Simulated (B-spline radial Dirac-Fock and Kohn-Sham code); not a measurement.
# Bk⁺: non-radiative channels of the M1 vacancy

System: berkelium as Bk⁺ in the configuration [Rn] 5f9 7s1.

These are calculated numbers from a radial B-spline solver; the model is one-electron (LDA, Dirac) transition rates at Dirac-Fock energies. Kinetic energies are configuration averages from the vacuum level; the two-hole energies are estimated from single-hole states.

| transition | kinetic energy (eV) | width (meV) | share (%) |
| --- | --- | --- | --- |
| M1-M2O2 | 44.05 | 353 | 1.8 |
| M1-M2O3 | 123.3 | 400 | 2.0 |
| M1-M2O4 | 239.9 | 229 | 1.1 |
| M1-M2O5 | 252.1 | 291 | 1.5 |
| M1-M3N3 | 260.6 | 685 | 3.4 |
| M1-M4N1 | 382.4 | 546 | 2.7 |
| M1-M5N1 | 608.5 | 735 | 3.7 |
| M1-M3N5 | 611.2 | 522 | 2.6 |
| M1-M4N3 | 887.9 | 218 | 1.1 |
| M1-M3N6 | 998.9 | 4300 | 21.5 |
| M1-M3N7 | 1015.5 | 5120 | 25.6 |
| M1-M5N3 | 1114.3 | 256 | 1.3 |
| M1-M3O1 | 1128.5 | 234 | 1.2 |
| M1-M3O2 | 1206.0 | 245 | 1.2 |
| M1-M4N5 | 1239.2 | 217 | 1.1 |
| M1-M5N4 | 1407.1 | 253 | 1.3 |
| M1-M5N5 | 1466.6 | 334 | 1.7 |
| M1-M3O6 | 1539.3 | 220 | 1.1 |
| M1-M3O7 | 1541.0 | 252 | 1.3 |
| M1-M4N6 | 1630.7 | 208 | 1.0 |
| M1-M4N7 | 1644.1 | 200 | 1.0 |
| M1-M5N6 | 1854.0 | 257 | 1.3 |
| M1-M5N7 | 1871.5 | 374 | 1.9 |
| M1-N1N5 | 3849.3 | 209 | 1.0 |

Coster-Kronig rates are the weakest part of this model and often come out 1.5 to 2.5 times too large. The listed channels hold 83 % of the non-radiative rate. Summed by principal shells, of 20.0 eV in all: MMN 73.6 %, MMO 15.8 %, MNN 6.5 %, MNO 2.0 %, MMP 1.7 %.
